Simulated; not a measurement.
A set of 12 reactions (redistribution), with CCSD(T)/CBS values in kJ/mol:

| reaction | ΔE |
| --- | --- |
| `C=CN[SiH2]C` + `C[Si]1(Cl)CC1` → `C=CN[SiH2]Cl` + `C[Si]1(C)CC1` | -8.6 |
| `FB(Cl)O[SiH3]` + `C=C[SiH](C)S` → `FB(S)Cl` + `C=C[SiH](C)O[SiH3]` | 14.4 |
| `F[SiH](Cl)O[SiH3]` + `NB(F)S` → `[SiH3]O[SiH](S)Cl` + `NB(F)F` | 9.0 |
| `CBN[SiH3]` + `N[SiH2][GeH2][NH2]` → `BN[SiH3]` + `C[SiH](N)[GeH2][NH2]` | -6.8 |
| `[SiH3]C1([SiH3])[SiH2]S1` + `OC(O)N[SiH3]` → `OC([SiH3])N[SiH3]` + `OC1([SiH3])[SiH2]S1` | 111.3 |
| `[CH3][Sn-]1[O]C(C(F)(F)F)=CC(C(F)(F)F)=[O+]1` + `[NH2][Ga]([F])[Cl]` → `[CH3][Sn][NH2]` + `FC(F)(F)C1=CC(C(F)(F)F)=[O+][Ga-]([F])([Cl])[O]1` | 6.4 |
| `C=NB(F)[SiH3]` + `FB(F)C[SiH3]` → `FB([SiH3])C[SiH3]` + `C=NB(F)F` | 31.3 |
| `N[SiH](O)Br` + `C[O][Zn][O][SiH3]` → `CO[SiH](O)Br` + `[NH2][Zn][O][SiH3]` | -37.9 |
| `B[SiH](F)C=C` + `ClB[CH2][SnH3]` → `B[SiH](F)BCl` + `C=C[CH2][SnH3]` | 92.0 |
| `[AlH2][CH2][GeH3]` + `CB(C)S` → `C[B](C)[AlH2]` + `S[CH2][GeH3]` | 201.8 |
| `CB(C)OC=O` + `C[CH]([AlH2])[SiH2]F` → `CB(C)[SiH2]F` + `C[CH]([AlH2])OC=O` | 241.8 |
| `BN(C)[SiH2]Cl` + `[CH3][Bi]([F])[Cl]` → `BN(C)[SiH2]F` + `[CH3][Bi]([Cl])[Cl]` | -82.1 |

Program: an electronic-structure code. Geometries: PBE0-D4/def2-TZVP. ΔE: electronic, gas phase. CBS: MP2 limit from def2 TZ/QZ plus the TZ coupled-cluster correction, frozen cores. This one scheme is used for every species. Functionals use def2-TZVPP. B3LYP here is the variant with VWN-RPA as its local correlation; programs differ in this. def2 core potentials past Kr. For Bi, Br, Ga, Ge, Sn outer-core shells are correlated without core-valence functions, which leaves a few kJ/mol of doubt a bond. Scalar relativity is left out up to krypton. One conformer a species, not always the lowest. Close contacts that the SMILES don't draw, and that count in the energies: F···Al 2.07 Å in `C[CH]([AlH2])[SiH2]F`; O···Al 2.06 Å in `C[CH]([AlH2])OC=O`.

Give the mean, mean absolute and largest difference (level minus CCSD(T)/CBS, kJ/mol) for: PBE-D4, r2SCAN-D4, B3LYP-D4, ωB97M-V, PBE, r2SCAN, PBE0, B3LYP, SCS-MP2/def2-TZVPP, CCSD(T)/def2-TZVPP, HF/def2-QZVPP, HF/CBS(def2), MP2/CBS(def2), CCSD/CBS(def2). (Estimate.)

The calculation gave: 
```json
{"level": "PBE-D4", "mean": "-3.3", "mean absolute": "7.8", "largest": "-20.3"}
{"level": "r2SCAN-D4", "mean": "-0.5", "mean absolute": "4.2", "largest": "-8.6"}
{"level": "B3LYP-D4", "mean": "-2.8", "mean absolute": "3.9", "largest": "-13.5"}
{"level": "ωB97M-V", "mean": "0.5", "mean absolute": "2.1", "largest": "4.3"}
{"level": "PBE", "mean": "-2.9", "mean absolute": "8.6", "largest": "-22.8"}
{"level": "r2SCAN", "mean": "-0.3", "mean absolute": "4.2", "largest": "-8.8"}
{"level": "PBE0", "mean": "-1.4", "mean absolute": "5.2", "largest": "-8.3"}
{"level": "B3LYP", "mean": "-2.2", "mean absolute": "5.1", "largest": "-17.7"}
{"level": "SCS-MP2/def2-TZVPP", "mean": "-0.1", "mean absolute": "2.8", "largest": "-9.3"}
{"level": "CCSD(T)/def2-TZVPP", "mean": "-1.6", "mean absolute": "2.3", "largest": "-14.7"}
{"level": "HF/def2-QZVPP", "mean": "-0.8", "mean absolute": "6.8", "largest": "-18.5"}
{"level": "HF/CBS(def2)", "mean": "-0.7", "mean absolute": "6.8", "largest": "-18.2"}
{"level": "MP2/CBS(def2)", "mean": "3.1", "mean absolute": "4.3", "largest": "10.8"}
{"level": "CCSD/CBS(def2)", "mean": "0.1", "mean absolute": "1.0", "largest": "-2.5"}
```

The largest T1 diagnostic in the set is 0.016, for `C[O][Zn][O][SiH3]` (customary mark 0.02).

CCSD(T)/CBS is a level of theory with its own doubt, and the functionals carry their triple-zeta basis error, so these figures describe this set and don't rank the functionals.

Wall-clock times of runs on species here (5 to 19 atoms): PBE-D4/def2-TZVPP single point (48 runs), 1.1 to 7 s each on 2 to 11 threads, plus one NVIDIA H100 GPU for 6 of the runs; r2SCAN-D4/def2-TZVPP single point (48 runs), 1.9 to 12 s each on 2 to 11 threads, plus one NVIDIA H100 GPU for 6 of the runs; B97M-V/def2-TZVPP single point (31 runs), 2.7 to 19 s each on 2 to 11 threads, plus one NVIDIA H100 GPU for 4 of the runs; CCSD(T)/def2-QZVPP single point (2 runs), 14 to 17 s each on one NVIDIA H100 GPU, with 2 threads; PBE0-D4/def2-TZVP relaxation (48 runs), 9 s to 4.2 min each on 2 to 11 threads, plus one NVIDIA H100 GPU for 7 of the runs; CCSD(T)/def2-TZVPP single point (46 runs), 5 s to 16 min each on 2 to 11 threads, plus one NVIDIA H100 GPU for 8 of the runs. They ran on various AMD EPYC, Arm Neoverse and Intel Xeon processors (where recorded). Some hosts and some GPUs were shared, so the times are rough. The program was a development build.
